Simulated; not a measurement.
Values are calculated unless marked as measured or tabulated.
Species: O4+. Configuration: 1s1.75 2s2 2p0.25 (fractional occupations, a model configuration).

Code: a radial shooting solver on a logarithmic mesh with Libxc functionals. Model: scalar-relativistic Kohn-Sham, r2SCAN, spin-unpolarised, spherical densities, finite nucleus; meta-GGA in the generalised Kohn-Sham scheme; Fermi nuclear charge, rms radius 2.6991 fm.

Energy parts (eV):
total: -1724.824
kinetic: 1724.936
electron-nucleus: -3717.960
Hartree: 417.202
exchange-correlation: -149.003

Orbitals (lengths in bohr, moments of r in powers of bohr; r(max) is where P^2 peaks):
| orbital | occ. | eigenvalue (eV) | <r^2> | r(max) | <1/r> | <r> |
|---|---|---|---|---|---|---|
| 1s | 1.75 | -642.6535 | 0.05179 | 0.1282 | 7.731 | 0.1961 |
| 2s | 2 | -105.6721 | 0.9867 | 0.7715 | 1.586 | 0.9175 |
| 2p | 0.25 | -90.8557 | 0.8593 | 0.6622 | 1.515 | 0.8409 |

The highest occupied level is 2p at -90.856 eV. Summed over all electrons, <r^2> = 2.279 bohr^2, which gives a Langevin (diamagnetic) susceptibility term of -1.8 x 10^-6 cm^3/mol.

Cost: the run behind this took 0.05 s (wall time) on one thread (processor not recorded).
